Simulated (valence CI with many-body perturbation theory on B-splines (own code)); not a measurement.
# Mc⁴³⁺: what the settings do

Calculated by valence CI with perturbative core correlation (CI+MBPT): four valence electrons over a frozen Dirac-Fock core [Xe] 4f14, a basis of 6 s, 6 p, 5 d, 5 f, 1 g functions for each j, with the one-electron correlation potential Σ1 (screened to all orders), the two-electron term Σ2, the three-electron term Σ3, Breit, model QED; selected single and double excitations, second order for the rest, scaled by the run's own slope (own B-spline code, finite nucleus).

No measured spectrum was set against this ion. As an estimate, large intervals hold to a few tenths of a per cent, small ones and those within an open d or f shell to about a per cent. The list stops below the first excitations out of the core. Only levels of the ground parity were solved; by the run's estimate the other parity begins above the list, which can be wrong where configurations are misplaced. The start configuration was taken from a lighter ion of the sequence.

The reference run has the lowest level (5d3/2^4) J=0 and an ionisation energy of 1682.88 eV. Its largest variational space holds 8304 state functions.

Levels are named by their leading jj configuration (3d3/2^4 stands for four electrons in 3d with j = 3/2), which in mixed levels can hold well under half, so a name can repeat and another be missing. Letters in brackets count levels of one name in rising energy.

| Level | Reference (cm⁻¹) | Shift (cm⁻¹) |
| --- | --- | --- |
| (5d3/2^3 5d5/2) J=1 | 355118 | +19 |
| (5d3/2^3 5d5/2) J=4 | 391480 | +18 |
| (5d3/2^3 5d5/2) J=2 | 399759 | +15 |
| (5d3/2^3 5d5/2) J=3 | 407680 | +14 |
| (5d3/2^2 5d5/2^2) J=2 [a] | 733372 | +32 |
| (5d3/2^2 5d5/2^2) J=0 [a] | 735512 | +30 |
| (5d3/2^2 5d5/2^2) J=4 [a] | 746287 | +34 |
| (5d3/2^2 5d5/2^2) J=3 [a] | 749190 | +34 |
| (5d3/2^2 5d5/2^2) J=5 | 761887 | +36 |
| (5d3/2^2 5d5/2^2) J=6 | 772921 | +37 |
| (5d3/2^2 5d5/2^2) J=1 | 774043 | +28 |
| (5d3/2^2 5d5/2^2) J=3 [b] | 781027 | +29 |

The ionisation energy moves by +0.006 eV.

Question: Which of these changes was made?
A. averaging of valence orbitals over low configurations on → off
B. box radius (bohr) 4.2829 → 4.84
C. highest l in the core sums 6 → 7

Answer: A. averaging of valence orbitals over low configurations on → off.

Cost: 4 timed runs behind this took 47 to 52 s of wall time each, on one thread of Arm Neoverse V2. The hosts were shared with other jobs.
